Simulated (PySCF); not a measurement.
Isomers of C7H11NOSi, mass 153.061 u with the commonest isotopes. The calculation used PBE0/pcSseg-1 in PySCF (dipole) on a GFN2-xTB geometry, gas phase. One conformer each, none proved a minimum here; rigid rotors.

Question: Order these by radius of gyration √(Σ m r²/M), smallest first.
A. `[CH3:1][CH2:2][C:3]1=[CH:4][C:5]([NH:6][CH:7]=[O:8])=[CH:9][SiH2:10]1` with C1–C2–C3–C4 0°, C4–C5–N6–C7 0°, C5–N6–C7–O8 0°
B. `[CH2:1]=[C:2]([C:3]#[C:4][SiH2:5][CH3:6])[NH:7][C:8]([CH3:9])=[O:10]` with C1–C2–N7–C8 0°, C2–N7–C8–C9 180°
C. `[CH2:1]=[CH:2][C@@:3]1([C:4]#[N:5])[CH2:6][CH2:7][SiH2:8][O:9][CH2:10]1` with C1–C2–C3–C4 121°, C2–C3–C6–C7 59°, C3–C6–C7–Si8 55°, C6–C7–Si8–O9 -36°, C7–Si8–O9–C10 33°
D. `[CH2:1]=[C:2]1[CH2:3][C@:4]([C:5]#[N:6])([O:7][CH2:8][CH3:9])[SiH2:10]1` with C3–C4–O7–C8 -179°, C4–O7–C8–C9 172°
E. `[CH2:1]=[CH:2][CH2:3][CH2:4][c:5]1[cH:6][n:7][o:8][c:9]1[SiH3:10]` with C1–C2–C3–C4 116°, C2–C3–C4–C5 -63°, C3–C4–C5–C6 -83°

Answer: C (2.160 Å), E (2.246 Å), D (2.352 Å), A (2.455 Å), B (3.133 Å).

Question: Order these by dipole moment, largest first.
A. `[CH2:1]=[CH:2][c:3]1[cH:4][n:5][c:6]([CH2:7][CH2:8][SiH3:9])[o:10]1` with C1–C2–C3–C4 178°, N5–C6–C7–C8 -118°, C6–C7–C8–Si9 -58°
B. `[CH2:1]=[CH:2][C@@:3]1([C:4]#[N:5])[CH2:6][CH2:7][SiH2:8][O:9][CH2:10]1` with C1–C2–C3–C4 121°, C2–C3–C6–C7 59°, C3–C6–C7–Si8 55°, C6–C7–Si8–O9 -36°, C7–Si8–O9–C10 33°
C. `[CH3:1][CH2:2][C:3]1=[CH:4][C:5]([NH:6][CH:7]=[O:8])=[CH:9][SiH2:10]1` with C1–C2–C3–C4 0°, C4–C5–N6–C7 0°, C5–N6–C7–O8 0°
D. `[CH2:1]=[C:2]1[CH2:3][C@:4]([C:5]#[N:6])([O:7][CH2:8][CH3:9])[SiH2:10]1` with C3–C4–O7–C8 -179°, C4–O7–C8–C9 172°
E. `[CH2:1]=[CH:2][CH2:3][CH2:4][c:5]1[cH:6][n:7][o:8][c:9]1[SiH3:10]` with C1–C2–C3–C4 116°, C2–C3–C4–C5 -63°, C3–C4–C5–C6 -83°

Answer: B (3.60 D), D (3.47 D), E (3.32 D), C (2.66 D), A (0.75 D).

Question: Order these by rotational constant A, largest first.
A. `[CH2:1]=[CH:2][CH2:3][CH2:4][c:5]1[cH:6][n:7][o:8][c:9]1[SiH3:10]` with C1–C2–C3–C4 116°, C2–C3–C4–C5 -63°, C3–C4–C5–C6 -83°
B. `[CH3:1][CH2:2][C:3]1=[CH:4][C:5]([NH:6][CH:7]=[O:8])=[CH:9][SiH2:10]1` with C1–C2–C3–C4 0°, C4–C5–N6–C7 0°, C5–N6–C7–O8 0°
C. `[CH2:1]=[C:2]([C:3]#[C:4][SiH2:5][CH3:6])[NH:7][C:8]([CH3:9])=[O:10]` with C1–C2–N7–C8 0°, C2–N7–C8–C9 180°
D. `[CH2:1]=[CH:2][C@@:3]1([C:4]#[N:5])[CH2:6][CH2:7][SiH2:8][O:9][CH2:10]1` with C1–C2–C3–C4 121°, C2–C3–C6–C7 59°, C3–C6–C7–Si8 55°, C6–C7–Si8–O9 -36°, C7–Si8–O9–C10 33°
E. `[CH2:1]=[C:2]1[CH2:3][C@:4]([C:5]#[N:6])([O:7][CH2:8][CH3:9])[SiH2:10]1` with C3–C4–O7–C8 -179°, C4–O7–C8–C9 172°
F. `[CH2:1]=[CH:2][c:3]1[cH:4][n:5][c:6]([CH2:7][CH2:8][SiH3:9])[o:10]1` with C1–C2–C3–C4 178°, N5–C6–C7–C8 -118°, C6–C7–C8–Si9 -58°

Answer: C (3087 MHz), D (1850 MHz), E (1698 MHz), F (1613 MHz), B (1461 MHz), A (1337 MHz).

```csv
SMILES,point group,Ia (u·Å²),Ib (u·Å²),Ic (u·Å²),κ,μa (D),μb (D),μc (D)
C=C1C[C@](C#N)(OCC)[SiH2]1,C1,297.55,642.98,753.09,-0.78,0.94,3.31,0.42
CCC1=CC(NC=O)=C[SiH2]1,Cs,345.92,582.41,916.18,-0.30,0.03,2.66,0.00
C=CCCc1cnoc1[SiH3],C1,378.01,499.57,666.51,-0.12,2.73,0.64,1.77
C=C[C@@]1(C#N)CC[SiH2]OC1,C1,273.15,555.87,599.04,-0.87,3.14,0.37,1.74
C=C(C#C[SiH2]C)NC(C)=O,Cs,163.73,1344.79,1496.38,-0.97,2.16,2.51,0.00
C=Cc1cnc(CC[SiH3])o1,C1,313.29,538.26,808.89,-0.36,0.16,0.70,0.22
```

Run times: 6 timed runs behind this (PBE0/pcSseg-1 NMR shielding; inputs of 21 atoms) took 40 s to 4 min of wall time each (median 1.7 min), on one thread of various Arm Neoverse and Intel Xeon processors. The hosts were shared with other jobs.
